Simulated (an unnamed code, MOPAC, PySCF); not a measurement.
Internal rotation in oxalic acid, C2H2O4, SMILES O=C(O)C(=O)O. Scanned: dihedral O3–C2–O1–H7; all other coordinates were relaxed at B3LYP-D3(BJ)/def2-SVP. Points at φ and −φ are mirror images.

Atom numbering (GFN2-xTB optimised geometry, Å):
```
8

O     -1.0107     0.8484    -1.1535
C     -0.7307     0.2481    -0.0078
O     -1.5016     0.1011     0.8968
C      0.7328    -0.2419     0.0106
O      1.0053    -0.8650     1.1459
O      1.5100    -0.0760    -0.8854
H     -1.9310     1.1610    -1.1720
H      1.9262    -1.1756     1.1654
```

RHF/STO-3G = PySCF with restricted Hartree-Fock/STO-3G // B3LYP-D3(BJ)/def2-SVP; PM3, restricted, heats of formation // B3LYP-D3(BJ)/def2-SVP (MOPAC); PM7, restricted, heats of formation // B3LYP-D3(BJ)/def2-SVP (MOPAC); CCSD(T)/cc-pVTZ = CCSD(T) on RHF/cc-pVTZ, frozen core // B3LYP-D3(BJ)/def2-SVP in the unnamed code.

Energies relative to the lowest point of each profile, in kJ/mol; the last columns give the difference from CCSD(T):

| φ / ° | RHF/STO-3G | PM3 | PM7 | CCSD(T)/cc-pVTZ | RHF/STO-3G − CCSD(T)/cc-pVTZ | PM3 − CCSD(T)/cc-pVTZ | PM7 − CCSD(T)/cc-pVTZ |
|---|---|---|---|---|---|---|---|
| -150 | 15.8 | 15.4 | 14.1 | 12.0 | 3.8 | 3.4 | 2.1 |
| -120 | 34.1 | 20.3 | 21.8 | 38.1 | -4.0 | -17.8 | -16.3 |
| -90 | 41.5 | 24.4 | 25.9 | 53.4 | -11.9 | -29.0 | -27.5 |
| -60 | 29.0 | 18.5 | 19.0 | 42.5 | -13.5 | -24.0 | -23.5 |
| -30 | 9.5 | 6.0 | 5.9 | 18.6 | -9.1 | -12.6 | -12.7 |
| 0 | 0.0 | 0.0 | 0.0 | 6.8 | -6.8 | -6.8 | -6.8 |
| 30 | 9.5 | 6.0 | 5.9 | 18.6 | -9.1 | -12.6 | -12.7 |
| 60 | 29.0 | 18.5 | 19.0 | 42.5 | -13.5 | -24.0 | -23.5 |
| 90 | 41.5 | 24.4 | 25.9 | 53.4 | -11.9 | -29.0 | -27.5 |
| 120 | 34.1 | 20.3 | 21.8 | 38.1 | -4.0 | -17.8 | -16.3 |
| 150 | 15.8 | 15.4 | 14.1 | 12.0 | 3.8 | 3.4 | 2.1 |
| 180 | 6.4 | 11.2 | 11.1 | 0.0 | 6.4 | 11.2 | 11.1 |

RHF/STO-3G is furthest from CCSD(T)/cc-pVTZ at -60 (-13.5 kJ/mol, below); its mean absolute difference over the points is 8.2 kJ/mol.

PM3 is furthest from CCSD(T)/cc-pVTZ at -90 (-29.0 kJ/mol, below); its mean absolute difference over the points is 16.0 kJ/mol.

PM7 is furthest from CCSD(T)/cc-pVTZ at -90 (-27.5 kJ/mol, below); its mean absolute difference over the points is 15.2 kJ/mol.
